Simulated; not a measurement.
A set of 12 reactions (group exchange), with CCSD(T)/CBS values in kJ/mol:

```
                                                                                          reaction     ΔE
                                     `C[CH2][Al]([F])[Cl]` + SiH₄ → `C[CH2][Al]([SiH3])[Cl]` + H–F  180.8
`C[C](C)(C)[Sn]([Cl])([Cl])[Cl]` + `C=CC(=O)OC` → `C=[CH][Sn]([Cl])([Cl])[Cl]` + `COC(=O)C(C)(C)C`   17.0
                                  `[NH2][GaH][AsH2]` + `C[SiH3]` → `[SiH3]C[AsH2]` + `[NH2][GaH2]`   91.9
                                                     `CCCCC(=O)CCCC` + CH₄ → `CCCCC(=O)CC` + `CCC`   15.9
                                       `[NH2][GaH][AsH2]` + `CCO` → `O[AsH2]` + `C[CH2][GaH][NH2]`   30.3
                                             `COBO[SiH3]` + `FB[SiH3]` → `FB[SiH2][SiH3]` + `COBO`   79.2
                  `[CH3][AlH][Zn][CH3]` + `C=CC(=C)Cl` → `C=[C](Cl)[AlH][CH3]` + `C=[CH][Zn][CH3]`   13.8
                                      `NCO[SiH2][AlH2]` + `BCBN` → `B[CH]([AlH2])BN` + `NCO[SiH3]`  -67.6
                                              `[NH2][AlH][O]CF` + `C=O` → `[NH2][AlH2]` + `O=COCF`  114.7
                         `C[C](C)(F)[AlH2]` + `C[CH2][GeH3]` → `[AlH2][CH2][CH2][GeH3]` + `CC(C)F`  -25.4
                                                     `C#CC(F)[SiH3]` + CH₄ → `C#CC(C)[SiH3]` + H–F  -67.7
                                          `C=C[CH2][AlH][CH3]` + `BO` → `[CH3][AlH][BH]O` + `C=CC`   55.4
```

Gas-phase electronic energies from the program, PBE0-D4/def2-TZVP geometries. CBS: MP2 limit from def2 TZ/QZ plus the TZ coupled-cluster correction, frozen cores. This one scheme is used for every species. Functionals use def2-TZVPP. B3LYP here is the variant with VWN-RPA as its local correlation; programs differ in this. def2 core potentials past Kr. For As, Ga, Ge, Sn outer-core shells are correlated without core-valence functions, which leaves a few kJ/mol of doubt a bond. Scalar relativity is left out up to krypton. One conformer a species, not always the lowest.

**Question.** Give the mean, mean absolute and largest difference (level minus CCSD(T)/CBS, kJ/mol) for: r2SCAN-D4, PBE0-D4, ωB97M-V, r2SCAN, PBE0, B3LYP, MP2/def2-TZVPP, CCSD/def2-TZVPP, CCSD(T)/def2-TZVPP, HF/def2-QZVPP, MP2/def2-QZVPP, HF/CBS(def2), MP2/CBS(def2), CCSD/CBS(def2). (An estimate is asked.)

**Answer.** Computed: 
```tsv
level	mean	mean absolute	largest
r2SCAN-D4	2.9	7.9	18.8
PBE0-D4	-0.1	8.7	-19.9
ωB97M-V	1.0	4.9	13.7
r2SCAN	3.0	7.9	20.5
PBE0	0.1	9.1	-19.9
B3LYP	4.2	7.8	29.1
MP2/def2-TZVPP	-0.2	5.7	15.8
CCSD/def2-TZVPP	0.1	3.5	-6.3
CCSD(T)/def2-TZVPP	-0.6	1.8	-4.5
HF/def2-QZVPP	5.4	14.5	29.0
MP2/def2-QZVPP	0.1	6.2	16.1
HF/CBS(def2)	5.4	14.5	29.3
MP2/CBS(def2)	0.4	6.3	16.2
CCSD/CBS(def2)	0.7	2.6	-5.9
```

The largest T1 diagnostic in the set is 0.015, for `C=O` (customary mark 0.02).

CCSD(T)/CBS is a level of theory with its own doubt, and the functionals carry their triple-zeta basis error, so these figures describe this set and don't rank the functionals.

Wall-clock times of runs on species here (2 to 28 atoms): PBE0-D4/def2-TZVPP single point (45 runs), 0.15 to 7 s each on 2 to 4 threads, plus one NVIDIA H100 GPU for 4 of the runs; B97M-V/def2-TZVPP single point (39 runs), 0.45 to 16 s each on 2 to 4 threads, plus one NVIDIA H100 GPU for 4 of the runs; wB97M-V/def2-TZVPP single point (45 runs), 0.55 to 20 s each on 2 to 4 threads, plus one NVIDIA H100 GPU for 4 of the runs; MP2/def2-QZVPP single point (33 runs), 6.5 to 45 s each on 2 to 4 threads, plus one NVIDIA H100 GPU for 4 of the runs; PBE0-D4/def2-TZVP relaxation (45 runs), 0.76 s to 4.4 min each on 2 to 4 threads, plus one NVIDIA H100 GPU for 5 of the runs; PBE0-D4/def2-TZVP vibrational analysis (35 runs), 1.2 s to 4.1 min each on 2 to 4 threads. They ran on various AMD EPYC, Arm Neoverse and Intel Xeon processors (where recorded). Some hosts and some GPUs were shared, so the times are rough. The program was a development build.
